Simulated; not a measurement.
Species: Cr IV. Configuration: [Ar] 3d3 (the NIST ground configuration). Method: non-relativistic Kohn-Sham, BLYP, spin-polarised, spherical densities, point nucleus; open shells are filled with parallel spins first; computed with a radial shooting solver on a logarithmic mesh with Libxc functionals.

Normalised radial functions P(r) = r R(r), r in bohr:

r	3s down	3p up
0.007914	0.1696	0.0089
0.01134	0.2227	0.0176
0.01626	0.2805	0.0341
0.02349	0.3320	0.0653
0.03367	0.3507	0.1188
0.04826	0.3008	0.2054
0.06917	0.1416	0.3297
0.09995	-0.1456	0.4774
0.1433	-0.4687	0.5776
0.2053	-0.6250	0.5146
0.2943	-0.3675	0.1725
0.4218	0.3173	-0.4164
0.6095	1.0166	-0.9735
0.8736	1.1470	-1.0959
1.252	0.7253	-0.7620
1.795	0.2573	-0.3228
2.593	0.0429	-0.0707
3.717	0.0027	-0.0067

3s down: eigenvalue -108.95 eV, 2 radial nodes at r = 0.0844, 0.363 bohr, <r> = 0.898 bohr, 90 % of the charge inside 1.34 bohr. 3p up: eigenvalue -84.648 eV, 1 radial node at r = 0.331 bohr, <r> = 0.939 bohr, 90 % of the charge inside 1.44 bohr.

The run behind this took 0.15 s of wall time on one thread (processor not recorded).
